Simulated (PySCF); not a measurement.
PySCF was given this input:
```python
from pyscf import gto, scf, dft

mol = gto.Mole()
mol.atom = '''
    F    -0.04346639    1.56731242   -0.01240176
    C    -0.00758804    0.27360984   -0.00216501
    Cl    1.47322308   -0.42239037    0.03775658
    Cl   -1.44753333   -0.50393144   -0.03042682
'''
mol.basis = '6-31g*'
mol.charge = 1
mol.verbose = 5
mol.build()

mf = dft.RKS(mol)
mf.xc = 'r2scan'
mf.kernel()
```

**Question.** Predict the HOMO-LUMO gap from R2SCAN/6-31G* (PySCF).

**Answer.** 4.41 eV

**Question.** Estimate the nuclear repulsion energy that R2SCAN/6-31G* returns for this input.

**Answer.** 205.0721 Eh

**Question.** What total energy does R2SCAN/6-31G* give?

**Answer.** -1057.8108 Eh

**Question.** What is the computed Mulliken (on the basis functions themselves) charges in atom order (R2SCAN/6-31G*)?

**Answer.** F1 -0.08, C2 0.21, Cl3 0.44, Cl4 0.44

**Question.** Give the number of basis functions at the level R2SCAN/6-31G*.

**Answer.** 64
